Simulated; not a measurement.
Task: Isoelectronic series with 4 electrons, all held in the configuration [He] 2s2, which need not be the ground one along the series. Calculated with a radial shooting solver on a logarithmic mesh with Libxc functionals: scalar-relativistic Kohn-Sham, r2SCAN, spin-polarised, spherical densities, finite nucleus; meta-GGA in the generalised Kohn-Sham scheme; Fermi nuclear charge, rms radius of each element as measured or else 0.836 A^(1/3) + 0.57 fm. Total energies (hartree) and orbital eigenvalues (hartree):

ion,E (hartree),2s,1s
Er64+,-6089.7532,-584.4093,-2382.467
Yb66+,-6487.2812,-624.0762,-2538.695
Hf68+,-6900.7085,-665.4316,-2701.124
W70+,-7330.5408,-708.5360,-2869.942
Pt74+,-8241.5835,-800.2549,-3227.542
Hg76+,-8724.0130,-849.0164,-3416.777
Pb78+,-9225.2858,-899.8219,-3613.305
Po80+,-9746.0965,-952.7585,-3817.378

Estimate the row of Os72+.

Result: E (hartree) -7777.2860; 2s -753.4524; 1s -3045.334.

Cost: 9 timed runs behind this took 0.04 s of wall time each, on one thread (processor not recorded).
